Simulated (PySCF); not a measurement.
Isomers of C6H6BrN, one conformer each; single-point electronic energies without zero-point terms and without any empirical dispersion term.

Level: PBE0/pcSseg-1 in PySCF, non-relativistic, each on one gas-phase PBE0-D3(BJ)/def2-SVP geometry that isn't relaxed in the solvent. The solvent is an IEF-PCM continuum (cavity from Bondi-type radii × 1.2). Specific hydrogen bonds and non-electrostatic terms are outside this model. Spin–orbit coupling is left out although an atom past zinc is present.

```csv
isomer,"relative energy, gas (kJ/mol)",dipole (D)
`Nc1ccccc1Br`,0.0,1.90
`Nc1cccc(Br)c1`,3.5,3.15
```

Problem. How do the relative energies look in chloroform (ε = 4.711)?

Solution. 
| isomer | relative energy, solvent (kJ/mol) | E(solvent) − E(gas) (kJ/mol) | dipole in solvent (D) |
| --- | --- | --- | --- |
| `Nc1ccccc1Br` | 0.3 | -17.8 | 2.34 |
| `Nc1cccc(Br)c1` | 0.0 | -21.6 | 3.88 |

`Nc1cccc(Br)c1` becomes the lowest. `Nc1cccc(Br)c1` gains most from the continuum, and it has the largest gas-phase dipole. The gains span 3.8 kJ/mol, the gas-phase energies 3.5 kJ/mol.

Time and hardware: 4 timed runs behind this (PBE0/pcSseg-1 NMR shielding; inputs of 14 atoms) took 23 to 75 s of wall time each, on one thread of AMD EPYC or AMD EPYC 7B13 (where recorded). Some hosts were shared, so the times are rough.
